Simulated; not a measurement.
All-electron atom: the neodymium ion Nd4+ in [Xe] 4f2.

Calculated with a radial shooting solver on a logarithmic mesh with Libxc functionals: Dirac Kohn-Sham, LDA (Slater exchange, Perdew-Zunger correlation), spin-unpolarised, spherical densities, finite nucleus; open shells fill j = l - 1/2 first; Fermi nuclear charge, rms radius 4.9123 fm.

Energy parts (hartree):
| part | energy |
|---|---|
| total | -9619.5362 |
| kinetic | 10371.0846 |
| electron-nucleus | -23406.2540 |
| Hartree | 3629.9625 |
| exchange-correlation | -214.3293 |

Orbitals (lengths in bohr, moments of r in powers of bohr; r(max) is where P^2 peaks; r(90%) holds 90 % of the orbital's charge):
\begin{tabular}{lrrrrrrr}
orbital & occ. & eigenvalue (hartree) & <r^4> & <r> & r(max) & r(90%) & small-component weight \\ \hline
1s1/2 & 2 & -1593.618 & 1.531e-06 & 0.02365 & 0.01511 & 0.0427 & 4.95e-02 \\
2s1/2 & 2 & -259.2943 & 0.0002487 & 0.1006 & 0.08573 & 0.156 & 1.08e-02 \\
2p1/2 & 2 & -245.5223 & 0.0001554 & 0.08426 & 0.06509 & 0.139 & 1.09e-02 \\
2p3/2 & 4 & -226.4384 & 0.0001970 & 0.09067 & 0.07055 & 0.147 & 1.02e-02 \\
3s1/2 & 2 & -57.79618 & 0.009981 & 0.2663 & 0.2443 & 0.391 & 3.34e-03 \\
3p1/2 & 2 & -51.89914 & 0.009201 & 0.2559 & 0.2310 & 0.385 & 3.29e-03 \\
3p3/2 & 4 & -48.09287 & 0.01100 & 0.2684 & 0.2428 & 0.402 & 3.10e-03 \\
3d3/2 & 4 & -37.77639 & 0.008243 & 0.2396 & 0.1941 & 0.375 & 2.98e-03 \\
3d5/2 & 6 & -36.95325 & 0.008712 & 0.2435 & 0.1974 & 0.380 & 2.92e-03 \\
4s1/2 & 2 & -13.00115 & 0.2484 & 0.6052 & 0.5647 & 0.869 & 1.06e-03 \\
4p1/2 & 2 & -10.76928 & 0.2865 & 0.6205 & 0.5716 & 0.903 & 9.89e-04 \\
4p3/2 & 4 & -9.92686 & 0.3408 & 0.6483 & 0.5966 & 0.943 & 9.23e-04 \\
4d3/2 & 4 & -6.24229 & 0.4984 & 0.6925 & 0.6109 & 1.04 & 7.75e-04 \\
4d5/2 & 6 & -6.09141 & 0.5264 & 0.7022 & 0.6190 & 1.05 & 7.58e-04 \\
5s1/2 & 2 & -3.05609 & 6.857 & 1.397 & 1.281 & 1.99 & 2.55e-04 \\
5p1/2 & 2 & -2.40267 & 10.18 & 1.531 & 1.383 & 2.21 & 2.13e-04 \\
5p3/2 & 4 & -2.26190 & 12.08 & 1.600 & 1.446 & 2.30 & 1.97e-04 \\
4f5/2 & 2 & -1.84945 & 2.238 & 0.8960 & 0.6337 & 1.49 & 4.52e-04 \\
4f7/2 & 0 & -1.83042 & 2.311 & 0.9031 & 0.6379 & 1.50 & 4.47e-04 \\
5d3/2 & 0 & -1.34566 & 33.43 & 2.035 & 1.787 & 2.98 & 1.23e-04 \\
5d5/2 & 0 & -1.32821 & 34.97 & 2.059 & 1.810 & 3.01 & 1.20e-04 \\
6s1/2 & 0 & -1.11367 & 132.6 & 2.970 & 2.823 & 4.17 & 7.29e-05 \\
\end{tabular}

The highest occupied level is 4f5/2 at -50.326 eV. Summed over all electrons, <r^2> = 33.83 bohr^2, which gives a Langevin (diamagnetic) susceptibility term of -26.8 x 10^-6 cm^3/mol. The density falls to 0.001 e/bohr^3 at r = 3.23 bohr.

The run behind this needed 0.11 s of wall time on one thread (processor not recorded).
